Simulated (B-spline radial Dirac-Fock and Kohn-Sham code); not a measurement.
## The free californium atom: differential elastic cross section for electrons at 50 eV

Level of theory: relativistic (Dirac) partial waves in the static field of the Dirac-Fock atom with Furness-McCarthy exchange, without polarisation or absorption potentials; a radial atomic solver. Below a few hundred eV the neglected polarisation potential matters, most of all at small angles.

The run's input, task.json:

```json
{"items": [{
  "Z": 98,
  "q": 0,
  "cfg": [[1, 0, 2], [2, 0, 2], [2, 1, 6], [3, 0, 2], [3, 1, 6], [3, 2, 10], [4, 0, 2], [4, 1, 6], [4, 2, 10], [4, 3, 14], [5, 0, 2], [5, 1, 6], [5, 2, 10], [5, 3, 10], [6, 0, 2], [6, 1, 6], [7, 0, 2]],
  "A": 251,
  "rrms": 5.8435,
  "do": "elastic",
  "energies": [[50, 0]],
  "theta": [0, 1, 2, 3, 5, 7, 10, 15, 20, 25, 30, 40, 50, 60, 70, 80, 90, 100, 110, 120, 130, 140, 150, 160, 170, 180]
}]}
```

Run with: `python xray2_run.py task.json out`

```tsv
θ (°)	dσ/dΩ (a₀²/sr)	Sherman function
0	147	0.000
1	146	0.001
2	145	0.002
3	141	0.003
5	132	0.005
7	119	0.008
10	96.9	0.012
15	60.3	0.023
20	33.6	0.042
25	18.0	0.070
30	9.93	0.102
40	3.71	0.138
50	1.40	0.135
60	0.300	0.209
70	0.107	0.197
80	0.314	-0.159
90	0.456	-0.398
100	0.582	-0.536
110	0.849	-0.417
120	0.979	-0.285
130	0.601	-0.232
140	0.0631	-0.376
150	0.399	0.048
160	2.15	0.004
170	4.43	-0.001
180	5.48	0.000
```

The total elastic cross section is 48.9 a₀², the first transport cross section 11.8 a₀² and the second, weighted with (3/2) sin²θ, 13.3 a₀². The mean deflection is ⟨1 − cos θ⟩ = 0.242, and 11 % of the collisions scatter beyond 90°.

On this grid of angles the cross section has minima near 70°, 140°, from interference among the few low partial waves with large phase shifts.

Phase shifts modulo π (rad) for κ = −1 to −5: 0.971, 1.332, 1.294, 0.368, 0.665.

Values without a named source are computed, but for edge energies of neutral atoms, which are taken from tables.
